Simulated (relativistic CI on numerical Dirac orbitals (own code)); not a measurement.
**Mc LVII: computed level list**

Computed by Dirac-Coulomb-Breit CI, separate exchange-only KLI orbitals for each configuration, model QED (radiative potential, 1s self-energy scaled to tabulated hydrogen-like ionisation energies up to Z = 110 and extrapolated), unscaled Slater integrals (own radial code, finite nucleus).

Configurations in the expansion (outside the closed core [Ar] 3d10): 4s2 4p6 4d10 4f13, 4s2 4p6 4d9 4f14, 4s2 4p6 4d10 4f12 5s, 4s2 4p6 4d10 4f11 5s2, 4s2 4p5 4d10 4f14, 4s2 4p6 4d10 4f12 5p, 4s2 4p6 4d10 4f11 5s 5p, 4s2 4p6 4d9 4f13 5s, 4s2 4p6 4d9 4f12 5s2, 4s2 4p6 4d10 4f12 5d, 4s2 4p6 4d8 4f14 5s, 4s2 4p6 4d10 4f11 5s 5d, 4s2 4p6 4d10 4f11 5p2, 4s 4p6 4d10 4f14, 4s2 4p6 4d9 4f12 5s 5p, 4s2 4p6 4d9 4f13 5p, 4s2 4p6 4d10 4f12 5f, 4s2 4p6 4d8 4f14 5p, 4s2 4p6 4d10 4f11 5p 5d, 4s2 4p6 4d8 4f13 5s2, 4s2 4p6 4d10 4f12 6s, 4s2 4p6 4d10 4f12 5g, 4s2 4p6 4d9 4f12 5p2, 4s2 4p5 4d10 4f12 5s2, 4s2 4p6 4d8 4f14 5d, 4s2 4p6 4d9 4f13 5d, 4s2 4p6 4d10 4f11 5d2, 4s2 4p6 4d10 4f12 6p, 4s2 4p5 4d9 4f14 5s, 4s2 4p5 4d10 4f13 5s, 4s2 4p6 4d10 4f12 6d, 4s2 4p6 4d9 4f13 6s, 4s2 4p6 4d10 4f12 7s, 4p6 4d10 4f14 5s. Levels of other configurations are missing.

The lowest level is 4s2 4p6 4d10 4f13 2F°_7/2, with 100 % of that term; Hund's rules for 4s2 4p6 4d10 4f13 give 2F° with J = 7/2, in agreement.

| No. | Configuration | Term | J | E (eV) | % | Next component (%) | jj configuration (%) |
| --- | --- | --- | --- | --- | --- | --- | --- |
| 1 | 4s2 4p6 4d10 4f13 | 2F° | 7/2 | 0.000 | 100 |  | 4f7/2^7 (100) |
| 2 | 4s2 4p6 4d10 4f13 | 2F° | 5/2 | 44.254 | 100 |  | 4f5/2^5 4f7/2^8 (100) |
| 3 | 4f12(3H) 5s | 4H | 13/2 | 453.162 | 92 | 8 2I | 4f7/2^6 5s (99) |
| 4 | 4f12(3H) 5s | 2H | 11/2 | 455.571 | 62 | 29 4H | 4f7/2^6 5s (99) |
| 5 | 4f12(3F) 5s | 4F | 9/2 | 455.704 | 62 | 35 2G | 4f7/2^6 5s (100) |
| 6 | 4f12(3F) 5s | 2F | 7/2 | 457.270 | 42 | 38 2G | 4f7/2^6 5s (100) |
| 7 | 4f12(1D) 5s | 2D | 5/2 | 464.928 | 52 | 32 4P | 4f7/2^6 5s (99) |
| 8 | 4f12(1D) 5s | 2D | 3/2 | 465.525 | 53 | 23 2P | 4f7/2^6 5s (99) |
| 9 | 4f12(1S) 5s | 2S | 1/2 | 479.504 | 46 | 39 4P | 4f7/2^6 5s (98) |
| 10 | 4f12(3H) 5s | 4H | 11/2 | 497.354 | 70 | 30 2H | 4f5/2^5 4f7/2^7 5s (100) |
| 11 | 4f12(3H) 5s | 4H | 9/2 | 497.410 | 72 | 21 2H | 4f5/2^5 4f7/2^7 5s (100) |
| 12 | 4f12(3F) 5s | 4F | 7/2 | 499.754 | 63 | 22 2G | 4f5/2^5 4f7/2^7 5s (100) |
| 13 | 4f12(1G) 5s | 2G | 9/2 | 500.456 | 38 | 32 4F | 4f5/2^5 4f7/2^7 5s (100) |
| 14 | 4f12(3F) 5s | 4F | 5/2 | 501.392 | 65 | 33 2F | 4f5/2^5 4f7/2^7 5s (100) |
| 15 | 4f12(3F) 5s | 2F | 7/2 | 501.789 | 55 | 19 4F | 4f5/2^5 4f7/2^7 5s (100) |
| 16 | 4f12(3P) 5s | 4P | 5/2 | 508.626 | 55 | 31 2F | 4f5/2^5 4f7/2^7 5s (99) |
| 17 | 4f12(3F) 5s | 4F | 3/2 | 509.184 | 36 | 32 2P | 4f5/2^5 4f7/2^7 5s (98) |
| 18 | 4f12(1I) 5s | 2I | 13/2 | 510.151 | 92 | 8 4H | 4f5/2^5 4f7/2^7 5s (99) |
| 19 | 4f12(1I) 5s | 2I | 11/2 | 510.382 | 91 | 7 2H | 4f5/2^5 4f7/2^7 5s (99) |
| 20 | 4f12(3P) 5s | 4P | 3/2 | 513.702 | 65 | 32 2P | 4f5/2^5 4f7/2^7 5s (100) |
| 21 | 4f12(3P) 5s | 2P | 1/2 | 515.349 | 68 | 32 4P | 4f5/2^5 4f7/2^7 5s (100) |
| 22 | 4f12(3H) 5s | 4H | 7/2 | 542.431 | 70 | 26 2G | 4f5/2^4 4f7/2^8 5s (100) |
| 23 | 4f12(3H) 5s | 2H | 9/2 | 544.014 | 47 | 26 4H | 4f5/2^4 4f7/2^8 5s (100) |
| 24 | 4f12(3F) 5s | 4F | 3/2 | 550.281 | 43 | 43 2D | 4f5/2^4 4f7/2^8 5s (98) |
| 25 | 4f12(1D) 5s | 2D | 5/2 | 550.843 | 42 | 28 2F | 4f5/2^4 4f7/2^8 5s (99) |
| 26 | 4s2 4p6 4d9 4f14 | 2D | 5/2 | 553.803 | 100 |  | 4d5/2^5 (100) |
| 27 | 4f12(1S) 5s | 2S | 1/2 | 568.493 | 54 | 29 4P | 4f5/2^4 4f7/2^8 5s (99) |
| 28 | 4f12(3H) 5p | 4G° | 11/2 | 573.751 | 55 | 23 2H° | 4f7/2^6 5p1/2 (99) |
| 29 | 4f12(3H) 5p | 2I° | 13/2 | 575.241 | 43 | 26 4I° | 4f7/2^6 5p1/2 (99) |
| 30 | 4f12(1G) 5p | 2F° | 7/2 | 576.176 | 32 | 32 4D° | 4f7/2^6 5p1/2 (100) |

Energies count from the lowest computed level; ° marks odd parity. Percentages are summed over parent terms; the parents shown are those of the largest component, closed shells are left out there. Filled j subshells are mostly left out of the jj labels.

The mean weight of the leading LS term, summed over parents, in these 30 levels is 62 %, and that of the leading jj configuration (from the same eigenvectors) 99 %, so jj coupling describes them better and the LS labels are nominal.

At this charge energies of transitions that change n are usually good to better than 1 %, and those within a shell (Δn = 0) to a few per cent.

LS names give the leading component of a level, which can be under half, so a name can repeat, a term be missing and a line seem to break the LS rules.

Run time: the calculation behind this needed 11 s of wall time on one thread (processor not recorded).
